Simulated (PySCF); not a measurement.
Stepwise substitution at one centre (In OCH3-C2H5). Isolated molecules, 0 K electronic values unless said otherwise. One relaxed conformer stands for each flexible species; it need not be the lowest. Strings in code marks are SMILES.

Quantity: redistribution energy (mixed species minus the weighted end members), in eV.

Case: 1 of 3 OCH3 replaced by C2H5: `C[O][In]([CH2]C)[O]C`. The other species in the difference include `C[O][In]([O]C)[O]C` (neutral, multiplicity 1). Geometry of `C[CH2][In]([O]C)[O]C` (neutral, multiplicity 1, Å):

```xyz
18

C      3.1499    -0.7623    -0.3203
C      2.4053     0.5666    -0.2303
In     0.2772     0.3765    -0.0465
O     -0.5868    -1.4226     0.0383
C     -1.9440    -1.7373     0.0667
O     -0.9822     1.9212     0.0518
C     -2.3584     1.8912     0.2743
H      2.9848    -1.3889     0.5685
H      4.2361    -0.5982    -0.4099
H      2.8344    -1.3539    -1.1923
H      2.5836     1.1923    -1.1176
H      2.7365     1.1587     0.6359
H     -2.0686    -2.8136     0.2853
H     -2.4517    -1.5476    -0.9001
H     -2.5123    -1.1861     0.8416
H     -2.6206     1.6230     1.3171
H     -2.7826     2.8944     0.0873
H     -2.9005     1.1865    -0.3858
```

**Question.** What redistribution energy (mixed species minus the weighted end members) does B3LYP/6-31G* (LANL2DZ on In) // CAM-B3LYP-D3(BJ)/def2-SVP (PySCF) give?

**Answer.** -0.197 eV.
